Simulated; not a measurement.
Computed with an electronic-structure code on PBE0-D4/def2-TZVP structures; ΔE is electronic, products minus reactants. CCSD(T)/CBS is the MP2 limit (def2-TZVPP, def2-QZVPP) plus CCSD(T) − MP2 in def2-TZVPP, frozen cores. Functionals use def2-TZVPP. Elements past krypton have def2 core potentials. For In outer-core shells are correlated without core-valence functions, which leaves a few kJ/mol of doubt a bond. Each species was taken in one conformer, which may not be the lowest.

`CC1C=N1` + `[NH2][In]([NH2])[OH]` → `C[O][In]([NH2])[NH2]` + `C1=NC1`  (substitution at a C–C bond)

Question: Is it downhill or uphill in electronic energy at CCSD(T)/CBS, and by how much? (Estimate.)

Answer: the program gave: Uphill: ΔE = +18.3 kcal/mol.

Question: What do these levels give: LDA (SPW92), BLYP-D4, B2PLYP, CCSD(T)/def2-SVP, HF/def2-TZVPP, MP2/CBS(def2)? (Best estimate.)

Answer: The calculation gave: LDA (SPW92) 18.5, BLYP-D4 15.9, B2PLYP 17.3, CCSD(T)/def2-SVP 15.2, HF/def2-TZVPP 15.7, MP2/CBS(def2) 20.0 kcal/mol.

Largest T1 diagnostic among the species: 0.015.

In def2-TZVPP, CCSD(T) changes the Hartree–Fock value by +1.8 kcal/mol (the triples alone add +0.1 kcal/mol) and MP2 changes it by +3.5 kcal/mol. From BLYP to BHLYP (50 % exact exchange), in def2-TZVPP and without D4, ΔE moves by +0.9 kcal/mol. Leaving LDA and LC-ωPBE aside and taking each functional with its dispersion term where it has one, the values, not all of them listed here, spread over 2.6 kcal/mol, from BLYP-D4 to PBE-QIDH. LDA lies +1.2 kcal/mol from PBE without D4.

Wall-clock times of runs on species here (6 to 12 atoms): BLYP-D4/def2-TZVPP single point (4 runs), 0.9 to 8.5 s each; PBE0-D4/def2-TZVPP single point (4 runs), 1.1 to 11 s each; PBE0-D4/def2-TZVP relaxation (4 runs), 7 s to 1.9 min each; CCSD(T)/def2-TZVPP single point (4 runs), 8.5 s to 7.2 min each. They ran on 2 to 4 threads of AMD EPYC or Arm Neoverse V1. The hosts were shared with other jobs. The program was a development build.
